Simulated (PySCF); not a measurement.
The geometry has C5v symmetry (within 0.05 Å) and had no frequency check at the DFT level, so a distortion to lower symmetry isn't ruled out.

B3LYP has the VWN-RPA correlation part, as in Gaussian. 

Cartesian coordinates (Å):
```xyz
24

N     -0.6825     1.0980     0.6180
B      0.5680     1.5255    -0.4474
B     -0.5256    -1.5741     0.4094
B      1.0380    -0.9290     0.9905
B     -1.0083     0.8753    -1.0329
B      0.8948     0.8146     1.1770
B     -0.4792    -0.2751     1.5951
B      0.8138    -1.3092    -0.7368
B     -0.8500    -0.8688    -1.2018
B      0.5132     0.2120    -1.6166
B      1.6801     0.1749    -0.2617
B     -1.6554    -0.2375     0.2294
H     -1.1682     1.8793     1.0577
H      0.7343     2.7043    -0.5581
H     -0.9431    -2.6493     0.7394
H      1.7494    -1.5386     1.7399
H     -1.7767     1.6686    -1.4909
H      1.2549     1.5720     2.0292
H     -0.9339    -0.1638     2.6953
H      1.3853    -2.2284    -1.2542
H     -1.5017    -1.4350    -2.0349
H      0.8457     0.4262    -2.7492
H      2.8549     0.3621    -0.4162
H     -2.8076    -0.1040     0.5197
```
Charge 0, multiplicity 1.

Q: Give the total energy, HOMO and dipole moment at the level PySCF with B3LYP-D3(BJ)/def2-SVPD // PBE0-D3(BJ)/def2-SVP.

A: 
```yaml
total_energy: -335.3494 Ha
HOMO: -8.87 eV
dipole_moment: 4.45 D
```
